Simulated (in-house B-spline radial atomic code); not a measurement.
Ionisation energies along the 16-electron series, configuration 1s2 2s2 2p6 3s2 3p1/2(2) 3p3/2(2), as differences of self-consistent energies. Dirac energy differences include first-order Breit, QED and recoil terms. NIST's values go from ground level to ground level; the uncertainty of those that are theory runs from under 0.1 % in few-electron ions to several per cent in heavy many-electron ones. Computed with an all-electron radial atomic-structure program (B-spline basis): Dirac-Hartree-Fock, jj configuration that fills j = l - 1/2 first, finite nuclei.

For ions that NIST doesn't list, the configuration is carried over from the isoelectronic series.

A number in brackets counts the electrons of a j subshell.

```csv
ion,configuration after,ionisation energy (eV),IE/(q+1)² (eV),-ε less Coulomb ΔSCF (eV),Breit and QED recoil part (eV),tabulated value (eV),computed minus tabulated (eV)
No86+,[Ne] 3s2 3p1/2(2) 3p3/2(1),12790.1,1.6898,0.81394,-19.255,12800,-10
Lr87+,[Ne] 3s2 3p1/2(2) 3p3/2(1),13085.2,1.6897,0.81513,-19.917,13090,-5
Rf88+,[Ne] 3s2 3p1/2(2) 3p3/2(1),13384.0,1.6897,0.81628,-20.596,13400,-16
Db89+,[Ne] 3s2 3p1/2(2) 3p3/2(1),13686.5,1.6897,0.81742,-21.291,13700,-13
Sg90+,[Ne] 3s2 3p1/2(2) 3p3/2(1),?,?,?,?,?,?
Bh91+,[Ne] 3s2 3p1/2(2) 3p3/2(1),?,?,?,?,?,?
Hs92+,[Ne] 3s2 3p1/2(2) 3p3/2(1),14616.5,1.69,0.82064,-23.477,14600,17
Mt93+,[Ne] 3s2 3p1/2(2) 3p3/2(1),14934.1,1.6901,0.82165,-24.242,14900,34
Ds94+,[Ne] 3s2 3p1/2(2) 3p3/2(1),15255.5,1.6904,0.82261,-25.024,15300,-45
Rg95+,[Ne] 3s2 3p1/2(2) 3p3/2(1),?,?,?,?,-,-
Cn96+,[Ne] 3s2 3p1/2(2) 3p3/2(1),15909.7,1.6909,0.82437,-26.641,-,-
Fl98+,[Ne] 3s2 3p1/2(2) 3p3/2(1),16579.3,1.6916,0.82591,-28.327,-,-
Mc99+,[Ne] 3s2 3p1/2(2) 3p3/2(1),16919.9,1.692,0.82657,-29.194,-,-
Lv100+,[Ne] 3s2 3p1/2(2) 3p3/2(1),17264.4,1.6924,0.82716,-30.079,-,-
Ts101+,[Ne] 3s2 3p1/2(2) 3p3/2(1),17612.8,1.6929,0.82765,-30.98,-,-
Og102+,[Ne] 3s2 3p1/2(2) 3p3/2(1),17965.2,1.6934,0.82806,-31.898,-,-
```

Q: Fill in the row of Sg90+.

A: ionisation energy (eV): 13992.8; IE/(q+1)² (eV): 1.6897; -ε less Coulomb ΔSCF (eV): 0.81853; Breit and QED recoil part (eV): -22.002; tabulated value (eV): 14000; computed minus tabulated (eV): -7.

Q: Fill in the row of Bh91+.

A: ionisation energy (eV): 14302.8; IE/(q+1)² (eV): 1.6898; -ε less Coulomb ΔSCF (eV): 0.8196; Breit and QED recoil part (eV): -22.731; tabulated value (eV): 14300; computed minus tabulated (eV): 3.

Q: Fill in the row of Rg95+.

A: ionisation energy (eV): 15580.6; IE/(q+1)² (eV): 1.6906; -ε less Coulomb ΔSCF (eV): 0.82352; Breit and QED recoil part (eV): -25.824.

Run times: 32 timed runs behind this needed 0.14 to 0.23 s of wall time each (median 0.22 s), on one thread (processor not recorded).
